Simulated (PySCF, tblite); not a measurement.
Isomers of C7H5NOS, one GFN2-xTB conformer each. Single-point energies are computed at PBE0/pcSseg-1 (PySCF, gas phase, no added dispersion term), electronic only.

| SMILES | GFN2-xTB relative energy (kJ/mol) |
| --- | --- |
| CC(=S)c1ccc(C#N)o1 | 95.7 |
| O=Cc1cc2[nH]ccc2s1 | 0.0 |
| C=Nc1cc2occc2s1 | 46.0 |

Conformers: `[CH3:1][C:2](=[S:3])[c:4]1[cH:5][cH:6][c:7]([C:8]#[N:9])[o:10]1` with C1–C2–C4–C5 180°; `[O:1]=[CH:2][c:3]1[cH:4][c:5]2[nH:6][cH:7][cH:8][c:9]2[s:10]1` with O1–C2–C3–C4 180°; `[CH2:1]=[N:2][c:3]1[cH:4][c:5]2[o:6][cH:7][cH:8][c:9]2[s:10]1` with C1–N2–C3–C4 -26°.

What does PBE0/pcSseg-1 give for the same structures?

```csv
SMILES,PBE0/pcSseg-1 E (Eh),PBE0/pcSseg-1 (kJ/mol),GFN2-xTB (kJ/mol),point group
O=Cc1cc2[nH]ccc2s1,-797.24565,0.0,0.0,Cs
CC(=S)c1ccc(C#N)o1,-797.20665,102.4,95.7,Cs
C=Nc1cc2occc2s1,-797.19580,130.9,46.0,C1
```

Both levels put the same isomer lowest; measured from each level's own lowest isomer, the values differ by up to 84.9 kJ/mol (C=Nc1cc2occc2s1: 46.0 against 130.9). As drawn, the lowest has a C=O bond and an N–H bond, which the highest lacks; the highest has a C=N bond, which the lowest lacks.

Which frontier levels, dipoles and rotational constants go with these structures?

```csv
SMILES,"HOMO (eV, PBE0/pcSseg-1)",LUMO (eV),dipole (D),"A, B, C (MHz)"
O=Cc1cc2[nH]ccc2s1,-6.41,-1.82,6.62,"3577, 795.6, 650.8"
CC(=S)c1ccc(C#N)o1,-6.84,-3.25,1.49,"3291, 624.6, 526.7"
C=Nc1cc2occc2s1,-6.03,-1.71,1.48,"3131, 842.4, 666.1"
```

What happens when harmonic zero-point energies from GFN2-xTB frequencies are added?

| SMILES | ZPE (kJ/mol) | electronic (kJ/mol) | with ZPE (kJ/mol) |
| --- | --- | --- | --- |
| O=Cc1cc2[nH]ccc2s1 | 268.8 | 0.0 | 0.0 |
| CC(=S)c1ccc(C#N)o1 | 265.0 | 102.4 | 98.6 |
| C=Nc1cc2occc2s1 | 266.0 | 130.9 | 128.1 |

The zero-point energies span 3.8 kJ/mol. The order is unchanged.

Cost: 3 of the runs behind this (PBE0/pcSseg-1 NMR shielding; inputs of 15 atoms) took 36 s to 2 min of wall time each, on one thread (processor not recorded).
